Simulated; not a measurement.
Pu IX, 86 electrons, occupied as [Xe] 4f14 5d9 5f1 6s2 6p6 (not the ground configuration).

Method: scalar-relativistic Kohn-Sham, LDA (Slater exchange, Perdew-Wang correlation), spin-polarised, spherical densities, finite nucleus; open shells are filled with parallel spins first (spin-orbit coupling, left out, can overturn this in heavy ions); Fermi nuclear charge, rms radius 5.8948 fm; computed with a radial shooting solver on a logarithmic mesh with Libxc functionals.

Energy parts (hartree):
part                       energy
total                 -29516.3375
kinetic                34972.5188
electron-nucleus      -74571.1901
Hartree                10553.2697
exchange-correlation    -470.9360

Orbitals (lengths in bohr, moments of r in powers of bohr; <r^-3> diverges for s and p1/2; r(max) is where P^2 peaks):
orbital  occ.  eigenvalue (hartree)      <r^2>       <r^4>    r(max)  <r^-3>
1s up       1             -4491.342  0.0002467   1.751e-07  0.007824       -
1s down     1             -4491.341  0.0002467   1.751e-07  0.007824       -
2s up       1             -850.7951   0.003674  0.00002372   0.04677       -
2s down     1             -850.7864   0.003674  0.00002372   0.04677       -
2p up       3             -703.1451   0.003318  0.00002201   0.04017   52020
2p down     3             -703.1374   0.003318  0.00002201   0.04017   52020
3s up       1             -219.9364    0.02353   0.0008353    0.1325       -
3s down     1             -219.9261    0.02353   0.0008352    0.1325       -
3p up       3             -179.1440    0.02541    0.001010    0.1358   12720
3p down     3             -179.1333    0.02541    0.001010    0.1358   12720
3d up       5             -144.7318    0.02119   0.0007814    0.1110    1388
3d down     5             -144.7204    0.02119   0.0007814    0.1110    1388
4s up       1             -60.25155     0.1080     0.01668    0.2946       -
4s down     1             -60.23906     0.1080     0.01667    0.2946       -
4p up       3             -46.91842     0.1267     0.02336    0.3158    3390
4p down     3             -46.90622     0.1267     0.02334    0.3158    3390
4d up       5             -33.85997     0.1377     0.02908    0.3185   338.6
4d down     5             -33.84612     0.1377     0.02904    0.3185   338.6
4f up       7             -20.16792     0.1348     0.03203    0.2749   76.53
4f down     7             -20.15189     0.1347     0.03194    0.2749   76.56
5s up       1             -17.11188     0.4505      0.2825    0.6068       -
5s down     1             -17.05963     0.4498      0.2817    0.6064       -
5p up       3             -12.87036     0.5674      0.4543    0.6735   850.4
5p down     3             -12.81064     0.5669      0.4539    0.6730   852.6
5d up       5              -8.46291     0.7527      0.8302    0.7529   72.59
5d down     4              -8.40049     0.7535      0.8334    0.7524   72.65
6s up       1              -5.77312      1.828       4.578     1.225       -
6s down     1              -5.73658      1.840       4.636     1.228       -
6p up       3              -4.50404      2.439       8.174     1.408   203.7
6p down     3              -4.47840      2.456       8.291     1.412   201.2
5f up       1              -4.27581      1.271       2.599    0.9059   10.62
5f down     0              -4.22179      1.286       2.667    0.9073   10.52

The highest occupied level is 5f up at -116.35 eV. The spin density at the nucleus is -6.22 e/bohr^3 (1s -1.02, 2s -4.85, 3s -3.07, 4s 4.53, 5s -26.22, 6s 24.42).

Run time: the run behind this needed 0.24 s (wall time) on one thread (processor not recorded).
